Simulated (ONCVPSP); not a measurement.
How hard is this radon ONCV potential?

| Item | Value |
| --- | --- |
| Element | radon |
| Generator | ONCVPSP 4.0.1 |
| Type | optimised norm-conserving Vanderbilt (ONCV) |
| Functional | LDA (Perdew-Wang 92) |
| Relativity | scalar-relativistic |
| Frozen core | [Kr] 4d10 4f14 |
| Valence charge | 26 |
| Reference configuration | 5s2 5p6 5d10 6s2 6p6 |
| Partial waves | 5s+6s: rc 1.40 bohr, ncon 5, nbas 8, qcut 10.3 1/bohr, 2 projectors; 5p+6p: rc 1.60 bohr, ncon 5, nbas 9, qcut 7.1 1/bohr, 3 projectors, debl 1.4 Ha; 5d: rc 1.35 bohr, ncon 3, nbas 8, qcut 11 1/bohr, local |
| Local potential | the d channel |
| Core correction | Teter function, fcfact 3.25, rcfact 1.6 |

Question: For each optimised wave give the share of its norm inside rc, the residual kinetic energy above qcut (Ha) and the cutoffs (Ha) for errors of 10, 1, 0.1 and 0.01 mHa per electron.

Answer:

```
         wave  norm inside rc  residual KE  10 mHa  1 mHa  0.1 mHa  0.01 mHa
           5s           0.986      9.3e-06    34.2   41.7     47.2      54.0
           6s           0.211      1.7e-05    33.1   41.8     48.1      59.7
           5p           0.984      7.3e-05    18.2   21.7     25.1      45.4
           6p           0.135      6.2e-05    15.5   19.6     23.8     106.0
p projector 3           0.118      8.9e-05    15.8   19.9     24.4      58.7
           5d           0.788      1.0e-07    26.5   32.7     37.9      42.0
```

The occupied waves need 42 Ha and 48 Ha for 1 and 0.1 mHa.

Cost: the ONCVPSP run behind this took 4.7 s on one thread (processor not recorded).
